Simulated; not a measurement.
Reactions of GeH$_{3}$IO, SMILES `[OH][GeH2][I]`.

Computed with an electronic-structure code on PBE0-D4/def2-TZVP structures; ΔE is electronic, products minus reactants. CBS: MP2 limit from def2 TZ/QZ plus the TZ coupled-cluster correction, frozen cores. DFT in def2-TZVPP. B3LYP here is the variant with VWN-RPA as its local correlation; programs differ in this. def2 core potentials past Kr. For Ge, I, Mo, Se outer-core shells are correlated without core-valence functions, which leaves a few kJ/mol of doubt a bond. Scalar relativity is left out up to krypton. Each species was taken in one conformer, which may not be the lowest.

```json
{"reaction": "`[OH][GeH2][I]` + `C[Se][Al]([Cl])[Cl]` → `C[Se][GeH2][OH]` + `[Cl][Al]([Cl])[I]`", "PBE-D4 (kcal/mol)": "-0.9", "B3LYP-D4 (kcal/mol)": "-0.9", "ωB97M-V (kcal/mol)": "-1.4", "CCSD(T)/CBS(def2) (kcal/mol)": "-1.8"}
{"reaction": "`[OH][GeH2][I]` + `C=C[SiH2][GeH3]` → `[OH][GeH2][GeH3]` + `C=C[SiH2]I`", "PBE-D4 (kcal/mol)": "-0.9", "B3LYP-D4 (kcal/mol)": "-1.3", "ωB97M-V (kcal/mol)": "-2.0", "CCSD(T)/CBS(def2) (kcal/mol)": "-2.3"}
{"reaction": "`[OH][GeH2][I]` + `O[Si@H](Cl)C[Si@@H](O)F` → `[OH][GeH2][CH2][SiH](O)Cl` + `O[SiH](F)I`", "PBE-D4 (kcal/mol)": "3.4", "B3LYP-D4 (kcal/mol)": "4.3", "ωB97M-V (kcal/mol)": "4.0", "CCSD(T)/CBS(def2) (kcal/mol)": "2.3"}
{"reaction": "`[OH][GeH2][I]` + `NCF` → `[OH][GeH2][NH]CF` + HI", "PBE-D4 (kcal/mol)": "18.2", "B3LYP-D4 (kcal/mol)": "17.4", "ωB97M-V (kcal/mol)": "16.6", "CCSD(T)/CBS(def2) (kcal/mol)": "16.4"}
{"reaction": "`[OH][GeH2][I]` + `NB1C=N1` → `[GeH3][I]` + `NB1N=C1O`", "PBE-D4 (kcal/mol)": "5.5", "B3LYP-D4 (kcal/mol)": "8.3", "ωB97M-V (kcal/mol)": "8.5", "CCSD(T)/CBS(def2) (kcal/mol)": "10.4"}
{"reaction": "`[OH][GeH2][I]` + `[O]=[Mo]([OH])([F])=[S]` → `[F][GeH2][I]` + `[O]=[Mo]([OH])([OH])=[S]`", "PBE-D4 (kcal/mol)": "0.6", "B3LYP-D4 (kcal/mol)": "-0.3", "ωB97M-V (kcal/mol)": "0.1", "CCSD(T)/CBS(def2) (kcal/mol)": "-0.1"}
```

Largest T1 diagnostic: 0.025, for `[O]=[Mo]([OH])([OH])=[S]`, so its coupled-cluster energy is less sure.

Wall-clock times of runs on species here (2 to 13 atoms): PBE-D4/def2-TZVPP single point (19 runs), 0.4 to 5.5 s each on 2 to 4 threads, plus one NVIDIA H100 GPU for 2 of the runs; CCSD(T)/def2-TZVPP single point (19 runs), 0.8 s to 5.4 min each on 2 to 4 threads, plus one NVIDIA H100 GPU for 3 of the runs. They ran on various AMD EPYC, Arm Neoverse and Intel Xeon processors (where recorded). Some hosts and some GPUs were shared, so the times are rough. The program was a development build.
